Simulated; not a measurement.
Computed with an electronic-structure code on PBE0-D4/def2-TZVP structures; ΔE is electronic, products minus reactants. CBS: MP2 limit from def2 TZ/QZ plus the TZ coupled-cluster correction, frozen cores. DFT in def2-TZVPP. B3LYP here is the variant with VWN-RPA as its local correlation; programs differ in this. Scalar relativity is left out up to krypton. Each species was taken in one conformer, which may not be the lowest.

`O[SiH2][CH2][ZnH]` + `CCO[SiH3]` → `[SiH3]O[CH2][ZnH]` + `CC[SiH2]O`  (redistribution)

**Question.** Is it downhill or uphill in electronic energy at CCSD(T)/CBS, and by how much? (Best estimate.)

**Answer.** The calculation gave: Uphill: ΔE = +16.4 kcal/mol.

**Question.** What do these levels give: PBE-D4, r2SCAN-D4, PBE0-D4, ωB97M-V, B2PLYP, PBE, B3LYP, SCS-MP2/def2-TZVPP, CCSD/def2-TZVPP, SCS-MP2/def2-QZVPP, HF/CBS(def2), MP2/CBS(def2)? (An estimate is asked.)

**Answer.** The program gave: PBE-D4 15.0, r2SCAN-D4 16.9, PBE0-D4 16.1, ωB97M-V 16.3, B2PLYP 15.6, PBE 14.8, B3LYP 14.7, SCS-MP2/def2-TZVPP 16.2, CCSD/def2-TZVPP 16.3, SCS-MP2/def2-QZVPP 16.1, HF/CBS(def2) 16.6, MP2/CBS(def2) 16.8 kcal/mol.

Largest T1 diagnostic among the species: 0.014.

From PBE to PBE0 (25 % exact exchange), in def2-TZVPP and without D4, ΔE moves by +1.2 kcal/mol.

Wall times of runs on species here (10 to 12 atoms): PBE-D4/def2-TZVPP single point (4 runs), 1.2 to 3.5 s each; PBE0-D4/def2-TZVP vibrational analysis (3 runs), 65 s to 2.2 min each. They ran on 4 threads of various Arm Neoverse and Intel Xeon processors (where recorded). Some hosts were shared, so the times are rough. The program was a development build.
